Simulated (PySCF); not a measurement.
## Computed vibrations of [Tm(CH3)3]−

[Tm(CH3)3]− (singlet in the valence; each metal's 4f electrons, 13 of them, lie in its core potential, out of spins and levels). PySCF 2.14.0, RKS PBE0, Tm lcecp-0-SVP with ECP59, C def2-SVP, H def2-SVP; non-relativistic Hamiltonian with scalar-relativistic core potentials where named; density fitting; no spin-orbit coupling. Central differences of gradients.

```xyz
13

Tm    0.0000    0.0000   -0.0028
C     2.6351   -0.0038    0.0087
H     3.0920    0.7016   -0.7207
H     3.0692    0.2912    0.9907
H     3.0909   -0.9928   -0.2189
C    -1.3143    2.2840    0.0087
H    -2.1536    2.3269   -0.7207
H    -1.7867    2.5124    0.9907
H    -0.6857    3.1732   -0.2189
C    -1.3209   -2.2802    0.0087
H    -0.9384   -3.0286   -0.7207
H    -1.2824   -2.8036    0.9907
H    -2.4052   -2.1804   -0.2189
```

Run from Python with OMP_NUM_THREADS=2. Where DIIS fails, smearing, a level shift and second-order steps follow.
It took 2.1 min on 2 threads of Intel(R) Xeon(R) 6975P-C (Granite Rapids), with other jobs on the host.

What are the harmonic wavenumbers and infrared intensities?

Modes are labelled in C3; negative numbers are unstable modes, those under 60 cm⁻¹ near the noise; a finer grid moves soft modes by up to 10 cm⁻¹.
```
cm⁻¹  km/mol  symmetry
 -37       –         a
 -36       –         e
 -36       –         e
  52    35.7         a
  71     4.9         e
  71     4.9         e
 274     0.1         a
 290    36.8         e
 290    36.8         e
 306     1.4         a
 307     1.0         e
 307     1.0         e
 356   246.4         a
 387   141.3         e
 387   141.3         e
1060     0.6         e
1060     0.6         e
1061     0.0         a
1419     0.3         a
1421     1.1         e
1421     1.1         e
1423     1.8         e
1423     1.8         e
1424     7.8         a
2940   160.4         e
2940   160.4         e
2944     1.1         a
3019     0.3         e
3019     0.3         e
3020   282.8         a
3027     0.3         a
3028   143.8         e
3028   143.8         e
```

Is this a minimum?

Probably not: 3 unstable, though so soft as to be near the noise; the lowest moves the atoms so:
```
Tm   0.00  0.00  0.00
C    0.00  0.00  0.00
H   -0.01 -0.24 -0.24
H    0.01  0.33 -0.10
H    0.00 -0.07  0.32
C    0.00  0.00  0.00
H    0.21  0.11 -0.24
H   -0.28 -0.16 -0.10
H    0.06  0.04  0.32
C    0.00  0.00  0.00
H   -0.20  0.13 -0.24
H    0.28 -0.17 -0.10
H   -0.06  0.03  0.32
```

An lcecp potential fixes the number of 4f electrons, so in runs with it no electron can move into or out of that shell.
